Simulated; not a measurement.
The same ligand exchange along the group B, Al, Ga.

Gas-phase electronic energies from the program, PBE0-D4/def2-TZVP geometries. CCSD(T)/CBS adds triple-zeta CCSD(T) − MP2 to the extrapolated MP2 energy (def2 sets, frozen cores). For Ga outer-core shells are correlated without core-valence functions, which leaves a few kJ/mol of doubt a bond. Scalar relativity is left out up to krypton. One conformer a species, not always the lowest.

| reaction | CCSD(T)/CBS(def2) (kJ/mol) |
| --- | --- |
| `BNCC` + ethanol → `BOCC` + `CCN` | 6 |
| `CC[NH][AlH2]` + ethanol → `CC[O][AlH2]` + `CCN` | ? |
| `CC[NH][GaH2]` + ethanol → `CC[O][GaH2]` + `CCN` | -2 |

Question: Fill in the missing values. (Estimate.)

Answer: the program gave: `CC[NH][AlH2]` + ethanol → `CC[O][AlH2]` + `CCN`: -38.9 kJ/mol.

Largest T1 diagnostic: 0.014, for `CC[O][GaH2]`.

Wall times of runs on species here: PBE0-D4/def2-TZVP vibrational analysis (8 runs), 47 s to 5.7 min each. They ran on 2 to 4 threads of Arm Neoverse V1 or Intel Xeon at 2.5 GHz (where recorded). Some shared hosts; development build.
